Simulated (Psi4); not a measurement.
C3H5 (SMILES [CH-]1CC1), charge -1, singlet, geometry from GFN2-xTB (a gas-phase anion, which may not be bound at this level).

The Psi4 input:
```
memory 2 GB

molecule {
-1 1
  C    -0.01075075    0.96016996    0.09341244
  C     0.75577748   -0.34450835    0.02662440
  C    -0.74825136   -0.36088374    0.02184688
  H    -0.01259673    1.43179750   -0.94199642
  H     1.25539163   -0.74361368   -0.87634220
  H     1.26166067   -0.70938769    0.92963389
  H    -1.25179611   -0.73675342    0.92164993
  H    -1.23331166   -0.77070990   -0.88424753
}

set basis def2-svp

energy('pbe0')
print_variables()
```

Question: Estimate the nuclear repulsion energy that Psi4 with PBE0/def2-SVP returns for this input.

Answer: 68.4062 Eh

Question: Estimate the total energy that PBE0/def2-SVP returns for this input.

Answer: -116.9748 Eh

Question: What is the computed number of basis functions (PBE0/def2-SVP)?

Answer: 67

A gas-phase anion may not be bound at this level; its values then depend on the basis.
